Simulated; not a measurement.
Trial structure: BH5, start shape: square pyramidal.

```xyz
6

B      0.0000     0.0000    -0.0328
H      0.0000     0.0000     1.1367
H      1.1440     0.0000    -0.2760
H      0.0000     1.1440    -0.2760
H     -1.1440     0.0000    -0.2760
H      0.0000    -1.1440    -0.2760
```
Charge 0, spin multiplicity 1.

**Question.** Where does a relaxation with frozen-core CCSD(T)/6-31G, restricted take it?

**Answer.** After 7 energy evaluations the energy has fallen by 19.6 kcal/mol and the intended bonds are there, in a shape that is five-coordinate with largest angles of 122° and 122°. The end point (C4v): saddle of order 2, 740i, 740i cm⁻¹. The lowest imaginary mode moves mainly H3, H5, H6, H4. The symmetry of the start probably held the run here.
Followed downhill from there, the structure relaxes by a further 28.8 kcal/mol and now it ends as a complex of BH3 + H2 (closest contact B1···H6 2.9 Å), SMILES B.[H][H]. No longer counted as bonds: B1–H5 (1.23 → 2.94 Å), B1–H6 (1.23 → 2.93 Å). Newly counted as bonds: H5–H6 (1.52 → 0.75 Å). The end point (Cs): not converged to a minimum (a soft mode at 21i cm⁻¹ is left).

Final geometry:
```xyz
6

B      0.5639     0.5569     0.4419
H      0.1840     0.1883     1.5232
H      1.4899     0.0029    -0.0923
H      0.0254     1.4871    -0.1009
H     -1.5435    -1.0205    -0.8649
H     -0.9985    -1.5296    -0.9070
```

At the end point: Distances between the pieces and their soft modes are only loosely converged. Bonds are judged by distance (1.2 times the sum of covalent radii, 1.32 for bridging hydrogen, 1.5 where pieces are held stiffly; atoms across a flat four-ring of two O, N, S or halogen bridges, and doubly bridged s-block atoms, are not joined).
